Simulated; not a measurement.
The numbers below are computed, except where a source is named.
Valence configurations of U IV (all share [Rn]). Code: a radial shooting solver on a logarithmic mesh with Libxc functionals. Model: scalar-relativistic Kohn-Sham, PBE, spin-polarised, spherical densities, finite nucleus; open shells are filled with parallel spins first (spin-orbit coupling, left out, can overturn this in heavy ions); Fermi nuclear charge, rms radius 5.8571 fm. Energies are relative to 5f3; eigenvalues in eV for spin up.

| valence | E (eV) | moment (Bohr magnetons) | e(5f) | e(6d) | e(7p) | e(7s) |
|---|---|---|---|---|---|---|
| 5f3 | 0.000 | 3 | -26.447 | - | - | - |
| 5f2.5 7s0.5 | 2.598 | 3 | -29.025 | - | - | -23.092 |
| 5f2 6d1 | 4.804 | 3 | -29.892 | -24.209 | - | - |
| 5f1.5 6d1 7s0.5 | 8.651 | 3 | -32.591 | -25.613 | - | -24.102 |
| 5f1 6d2 | 11.528 | 3 | -33.457 | -25.789 | - | - |
| 5f2 7p1 | 12.279 | 3 | -32.892 | - | -18.562 | - |
| 5f0.5 6d2 7s0.5 | 16.718 | 3 | -36.251 | -27.200 | - | -25.019 |
| 6d3 | 20.302 | 3 | - | -27.329 | - | - |
| 6d2 7s1 | 22.839 | 3 | - | -28.611 | - | -25.980 |
| 5f1 7p2 | 28.937 | 3 | -39.604 | - | -20.644 | - |

NIST lists [Rn] 5f3 as the ground configuration; this level of theory agrees among the configurations tried. The energies are those of spherical high-spin densities, not of single terms.

Cost: 10 timed runs behind this took 0.31 to 0.35 s of wall time each (median 0.33 s), on one thread (processor not recorded).
